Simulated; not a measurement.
All-electron atom: Mn IV in [Ar] 3d3 4p1 (not the ground configuration). Method: scalar-relativistic Kohn-Sham, r2SCAN, spin-polarised, spherical densities, finite nucleus; open shells are filled with parallel spins first; meta-GGA in the generalised Kohn-Sham scheme; Fermi nuclear charge, rms radius 3.7057 fm; computed with a radial shooting solver on a logarithmic mesh with Libxc functionals.

Radial electron density D(r) = 4 pi r^2 rho(r):

r (bohr),D(r) (e/bohr),spin D(r)
0.004426,2.264,-0.000101
0.005764,3.559,-0.000157
0.007505,5.482,-0.000237
0.009773,8.228,-0.000341
0.01273,11.94,-0.000457
0.01657,16.57,-0.000535
0.02158,21.74,-0.000450
0.0281,26.54,0.0000758
0.03658,29.61,0.00157
0.04764,29.77,0.00494
0.06203,27.10,0.0116
0.08077,23.89,0.0237
0.1052,23.77,0.0454
0.1369,28.12,0.0887
0.1783,32.90,0.186
0.2322,31.27,0.408
0.3024,22.00,0.872
0.3937,12.98,1.65
0.5127,11.59,2.59
0.6675,14.25,3.18
0.8692,12.91,2.88
1.132,7.458,1.97
1.474,2.877,1.15
1.919,1.067,0.782
2.499,0.5962,0.574
3.254,0.2884,0.288
4.237,0.07039,0.0704
5.517,0.006747,0.00675
7.184,0.0002028,0.000203

D(r) has 3 maxima, at r = 0.0423, 0.195, 0.717 bohr, and minima at 0.0933, 0.469 bohr, inside which lie 2.12, 10.57 electrons.

Timing: the run behind this took 0.16 s on one thread (processor not recorded).
